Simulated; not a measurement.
Reactions of FH3OSSi (`O[SiH](F)S`).

Calculated with an electronic-structure code (gas phase, PBE0-D4/def2-TZVP geometries, no zero-point term in ΔE). CCSD(T)/CBS is the MP2 limit (def2-TZVPP, def2-QZVPP) plus CCSD(T) − MP2 in def2-TZVPP, frozen cores. This one scheme is used for every species. Functionals use def2-TZVPP. def2 core potentials past Kr. For I outer-core shells are correlated without core-valence functions, which leaves a few kJ/mol of doubt a bond. Each species was taken in one conformer, which may not be the lowest.

```csv
reaction,r2SCAN-D4 (kcal/mol),ωB97M-V (kcal/mol),HF/CBS(def2) (kcal/mol),MP2/CBS(def2) (kcal/mol),CCSD(T)/CBS(def2) (kcal/mol)
`O[SiH](F)S` + H₂ → `O[SiH2]S` + H–F,33.6,32.5,32.0,32.4,31.4
`O[SiH](F)S` → `OF` + `[SiH]S`,199.7,196.9,209.2,212.4,201.3
`O[SiH](F)S` + `C=O` → `O=C[SiH](O)S` + H–F,38.8,39.1,46.1,38.6,38.3
`O[SiH](F)S` → `O[Si]F` + H₂S,52.4,45.5,47.7,52.5,48.6
`O[SiH](F)S` + H–F → `F[SiH](F)S` + H₂O,-8.7,-8.6,-10.2,-8.0,-8.4
`O[SiH](F)S` + `N[SiH3]` → `N[SiH2][SiH](O)S` + H–F,38.3,39.8,47.8,38.5,37.8
`O[SiH](F)S` + `FC[SiH2]I` → `O[SiH](F)[SiH2]I` + `FCS`,21.9,23.5,24.9,24.2,22.5
```

Largest T1 diagnostic: 0.016, for `[SiH]S`.

Wall times of runs on species here (2 to 12 atoms): PBE0-D4/def2-TZVPP single point (17 runs), 0.05 to 4.7 s each; PBE0-D4/def2-TZVP vibrational analysis (14 runs), 0.15 s to 6.1 min each. They ran on 2 to 4 threads of various AMD EPYC, Arm Neoverse and Intel Xeon processors (where recorded). Some hosts were shared, so the times are rough. The program was a development build.
